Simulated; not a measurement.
Reactions of CH5ClO2Si, SMILES `O[SiH](O)CCl`.

Computed with an electronic-structure code on PBE0-D4/def2-TZVP structures; ΔE is electronic, products minus reactants. CCSD(T)/CBS is the MP2 limit (def2-TZVPP, def2-QZVPP) plus CCSD(T) − MP2 in def2-TZVPP, frozen cores. This one scheme is used for every species. Elements past krypton have def2 core potentials. For Ge, I, Te outer-core shells are correlated without core-valence functions, which leaves a few kJ/mol of doubt a bond. Scalar relativity is left out up to krypton. Each species was taken in one conformer, which may not be the lowest.

```
                                                              reaction  CCSD/CBS(def2) (kJ/mol)  CCSD(T)/CBS(def2) (kJ/mol)
`O[SiH](O)CCl` + `[NH2][GeH2][OH]` → `[OH][GeH2][NH][SiH](O)O` + `CCl`                     -101                        -102
                           `O[SiH](O)CCl` + H₂S → `O[SiH](S)CCl` + H₂O                       45                          41
     `O[SiH](O)CCl` + `O[Si](F)(F)F` → `O[SiH](O)O[Si](F)(F)F` + `CCl`                     -144                        -140
                            `O[SiH](O)CCl` + H–F → `O[SiH](O)CF` + HCl                       46                          49
                          `O[SiH](O)CCl` + HCl → `O[SiH](Cl)CCl` + H₂O                        1                           0
                            `O[SiH](O)CCl` + NH₃ → `NC[SiH](O)O` + HCl                       21                          22
                     `O[SiH](O)CCl` + SiH₄ → `O[SiH]([SiH3])CCl` + H₂O                      120                         117
                           `O[SiH](O)CCl` + NH₃ → `N[SiH](O)CCl` + H₂O                       42                          40
                             `O[SiH](O)CCl` + HI → `ClCI` + `O[SiH2]O`                       58                          56
         `O[SiH](O)CCl` + `[SiH3][TeH]` → `[SiH3][Te]CCl` + `O[SiH2]O`                       48                          45
```

Largest T1 diagnostic: 0.012, for `[OH][GeH2][NH][SiH](O)O`.

Wall-clock times of runs on species here (2 to 13 atoms): PBE0-D4/def2-TZVPP single point (23 runs), 0.15 to 12 s each on 2 to 4 threads, plus one NVIDIA H100 GPU for 2 of the runs; PBE0-D4/def2-TZVP vibrational analysis (16 runs), 0.8 s to 3 min each on 2 to 4 threads, plus one NVIDIA H100 GPU for one of the runs. They ran on various AMD EPYC and Arm Neoverse processors (where recorded). Some hosts and some GPUs were shared, so the times are rough. The program was a development build.
